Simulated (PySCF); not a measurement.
**A series of derivatives of FC1C[SiH2]SCS1**

Parent skeleton `[F:1][CH:2]1[CH2:3][SiH2:4][S:5][CH2:6][S:7]1`; one hydrogen on atom 3 is replaced by X. Hydrogens on one atom are averaged.

- σ from GIAO-PBE0/pcSseg-1
- geometry: GFN2-xTB
- run in PySCF 2.14
- no solvent, relativity neglected, one conformer

Referencing at the same level of theory: CFCl3 for 19F; TMS for 13C, 29Si, 1H; CS2 for 33S.

Question: Give δ (ppm) for X = allyl, F, C2H5, SCH3, isopropenyl, CH2F, ethynyl, CH2SiH3, vinyl.

Answer: 
```csv
X,SMILES,F1,C2,C3,Si4,S5,C6,S7,H(C2),H(C3)
allyl,C=CC[C@@H]1[SiH2]SCS[C@@H]1F,-201.2,100.2,32.9,-31.4,-101.7,34.4,112.2,6.15,1.28
F,F[C@@H]1[SiH2]SCS[C@H]1F,-204.6,102.7,76.5,-38.1,-130.0,32.2,72.3,6.19,4.62
C2H5,CC[C@@H]1[SiH2]SCS[C@H]1F,-175.2,106.7,31.1,-35.8,-139.4,33.9,64.6,5.89,1.05
SCH3,CS[C@@H]1[SiH2]SCS[C@@H]1F,-193.4,100.4,43.2,-39.2,-85.4,34.2,125.1,5.98,2.13
isopropenyl,C=C(C)[C@@H]1[SiH2]SCS[C@@H]1F,-189.6,103.0,45.7,-30.9,-90.6,35.7,130.8,6.07,2.32
CH2F,FC[C@@H]1[SiH2]SCS[C@H]1F,-183.2,100.7,30.4,-36.1,-134.8,33.8,69.9,5.94,1.82
ethynyl,C#C[C@@H]1[SiH2]SCS[C@H]1F,-182.9,103.2,20.7,-29.6,-127.9,34.0,80.9,6.09,2.42
CH2SiH3,F[C@@H]1SCS[SiH2][C@H]1C[SiH3],-172.0,108.3,24.4,-34.1,-141.1,33.7,57.2,5.81,1.22
vinyl,C=C[C@@H]1[SiH2]SCS[C@@H]1F,-194.1,103.0,44.4,-35.2,-100.1,34.1,107.6,5.89,2.46
```

Question: Which position responds most, and to which substituents?

Answer: S7: from 57.2 ppm with CH2SiH3 to 130.8 ppm with isopropenyl.

Unscaled 19F shifts against computed CFCl3 carry errors that often reach 10 to 50 ppm.

Cost: 9 timed runs behind this (PBE0/pcSseg-1 NMR shielding; inputs of 14 to 21 atoms) took 39 s to 1.9 min of wall time each (median 85 s), on one thread of Arm Neoverse N1 or Intel Xeon 6975P-C. The hosts were shared with other jobs.
